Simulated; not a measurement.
# Reading a saddle point

A first-order saddle point of SiH4SO2, closed shell, PBE0-D4/def2-TZVP, with one imaginary mode of 1131i cm⁻¹:

```
8
angstrom
Si -0.2200 -0.0756 0.1237
H 0.9942 -0.8496 -0.7662
S -1.6572 -1.1949 -0.6957
H 0.1186 -1.2686 -1.0191
O 0.0347 1.4847 -0.2565
O 0.3039 -0.2970 1.6367
H -0.4312 1.8065 -1.0320
H 0.8571 0.3945 2.0092
```

Program: an electronic-structure code. Basis: def2-TZVPP and def2-QZVPP. Cores are frozen in the correlated methods. Extrapolation: Hartree–Fock as exp(−7.88 √X), correlation as X^−2.97.

(1) Which contacts change along the imaginary mode, and what lies on either side? (A judgement: the text doesn't fix the answer.)

(2) Which side is lower, and how far does the saddle lie above each? (An estimate is asked for; the value comes from the calculation.)

No T1 diagnostic of these runs exceeds 0.014.

## Answers

(1) The calculation gives: The step is SiH₄SO₂ ([OH][SiH]([OH])[SH]) → SiH₂SO₂ ([OH][Si]([OH])[S]) + H₂, with the molecules in contact on both sides. Shortening one way: H2–H4; lengthening the same way: Si1–H2, S3–H4.
```tsv
pair	one side (Å)	saddle (Å)	other side (Å)
H2–H4	2.93	1.00	0.75
Si1–H2	1.48	1.69	2.98
S3–H4	1.34	1.81	3.38
```

(2) By the calculation: The side with Si1–H2, S3–H4 short is lower by 24.75 kcal/mol; the saddle lies 46.70 kcal/mol above it and 21.95 kcal/mol above the other (CCSD(T) at an estimated basis limit (MP2 extrapolated from triple and quadruple zeta, plus CCSD(T) − MP2 in triple zeta); electronic energies).

Labels in which every atom is bracketed show which atoms are joined, not bond orders.

For scale, one of the runs: CCSD(T)/def2-TZVPP, 202 basis functions, launched by `dft run in.yaml --threads 4 --pin off --events-out ev --progress --plain --max-ram 9574MiB`. Hardware: 4 CPU threads of an Arm Neoverse V1, shared host. Wall time 58 s; peak host memory 2.5 GiB.
